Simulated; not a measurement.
Neutral darmstadtium, configuration [Rn] 5f14 6d9 7s1 (a chosen configuration; the ground configuration is not known). Calculated with a radial shooting solver on a logarithmic mesh with Libxc functionals: scalar-relativistic Kohn-Sham, BLYP, spin-polarised, spherical densities, point nucleus; open shells are filled with parallel spins first (spin-orbit coupling, left out, can overturn this in heavy ions).

Radial electron density D(r) = 4 pi r^2 rho(r):

r (bohr)  D(r) (e/bohr)   spin D(r)
0.001609          97.15     0.00308
0.001873          109.5     0.00336
0.002198          122.8     0.00361
0.002559          135.3     0.00378
0.003003          147.7     0.00384
0.003496          157.9     0.00377
0.004102          166.3     0.00350
0.004814          171.4     0.00302
0.005604          172.6     0.00238
0.006577          169.8     0.00154
0.007656          163.9    0.000709
0.008985          155.6  -0.0000340
0.01046           148.2   -0.000381
0.01227           144.1  -0.0000998
0.0144            146.9     0.00106
0.01677           157.9     0.00302
0.01968           177.6     0.00576
0.02291           200.1     0.00854
0.02688           220.5      0.0111
0.0313            229.4      0.0130
0.03673           223.3      0.0152
0.0431            204.8      0.0196
0.05018           186.8      0.0271
0.05888           181.5      0.0377
0.06855           194.8      0.0449
0.08044           217.7      0.0410
0.09365           227.9      0.0233
0.1099            211.8    0.000920
0.129             177.9    -0.00189
0.1501            155.4      0.0257
0.1762            158.9      0.0661
0.2051            174.1      0.0760
0.2407            170.5      0.0436
0.2802            137.9      0.0143
0.3288            95.23      0.0372
0.3859            72.07       0.100
0.4492            70.42       0.134
0.5272            71.76       0.113
0.6137            63.99      0.0807
0.7202            49.15      0.0853
0.8384            36.12       0.139
0.9839            26.61       0.253
1.155             20.02       0.444
1.344             14.98       0.682
1.577             10.57       0.910
1.836             7.314        1.01
2.155             4.787       0.949
2.509             3.056       0.761
2.944             1.767       0.508
3.455            0.9200       0.284
4.022            0.4390       0.137
4.72             0.1736      0.0517
5.495           0.06097      0.0163
6.448           0.01658     0.00362
7.507          0.003900    0.000598
8.809         0.0006654   0.0000435

D(r) has 5 maxima, at r = 0.00543, 0.0318, 0.0929, 0.219, 0.507 bohr, and minima at 0.0126, 0.0566, 0.159, 0.421 bohr, inside which lie 1.78, 10.49, 30.27, 62.92 electrons.

Cost: the calculation behind this took 0.58 s on one thread (processor not recorded).
